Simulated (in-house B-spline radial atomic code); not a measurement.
# Ionising the astatine ion At⁸⁺ with different functionals

Computed with a radial B-spline atomic code at the basis-set limit: four-component Dirac-Coulomb Hamiltonian, Fermi nucleus of rms radius 5.53912 fm, spin-restricted, spherical fractional occupations for the functionals, and exact exchange of hybrids averaged over the configuration. The ionisation energy is the difference of two self-consistent energies, [Xe] 4f14 5d9 → [Xe] 4f14 5d8, without Breit or QED terms; ε is the level of the shell that loses the electron (mean over j). The electron is taken from both j subshells in proportion to 2j + 1, so the result is a j average, not the step between ground levels.

```tsv
method	rung	ΔSCF (eV)	-ε(5d) (eV)
PBE0	global hybrid	153.03	145.72
LC-wPBE	range-separated hybrid	152.87	148.19
wB97X	range-separated hybrid	152.77	148.04
CAM-B3LYP	range-separated hybrid	152.88	147.03
```

**Question.** Among the functionals, which spreads more, the ΔSCF values or the orbital energies?

**Answer.** The orbital energies: ΔSCF values span about 0.27 eV and the orbital energies 2.47 eV; here energy differences depend much less on the functional than eigenvalues do.

**Question.** How do they compare with the NIST value?

**Answer.** NIST lists 149 eV ± 2.2 (tabulated theory, ground level to ground level). Errors run from +3.77 to +4.03 eV; all lie within about twice that uncertainty, so the table can't rank the methods.

Time and hardware: 4 timed runs behind this needed 3.8 to 12 s of wall time each, on one thread (processor not recorded).
